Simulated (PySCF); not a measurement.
## Adding and removing an electron: CaAt

UHF-CCSD; Ca def2-SVP, At def2-SVP with ECP60; scalar-relativistic core potentials (PySCF 2.14). Neutral (UHF): doublet (σ ↑), Re = 3.003 Å, ωe = 202 cm⁻¹, De = 2.39 eV.

CaAt⁺ (RHF): singlet (closed shell), Re = 2.858 Å, ωe = 250 cm⁻¹. The energies at the minima are -938.33240 hartree for CaAt and -938.11430 for CaAt⁺.

(1) Work out the adiabatic ionisation energy, without and with harmonic zero-point energies (1 hartree = 27.2114 eV, 1 eV = 8065.5 cm⁻¹), and the change of the bond length.

Correlated steps freeze 9 core orbitals. Correlated levels converge slowly with the basis: in double zeta they bind strong bonds too weakly, by up to about 1 eV, and carry superposition errors of some tenths. Spin–orbit coupling is left out, which matters for elements this heavy, above all for dissociation energies. States were picked by a PBE0 search and need not be the measured ground states.

Neutral and ion stand on different kinds of reference determinant, which adds to the error of the difference.

## Answers

(1) At CCSD: 0.21810 hartree = 5.935 eV between the minima; the zero-point term (250.0 − 202.0)/2 cm⁻¹ = +0.003 eV makes it 5.938 eV. Re changes by -14.5 pm against the neutral. The electron leaves a σ orbital, and the shorter bond of the ion fits an antibonding orbital, or a change in how ionic the bond is.
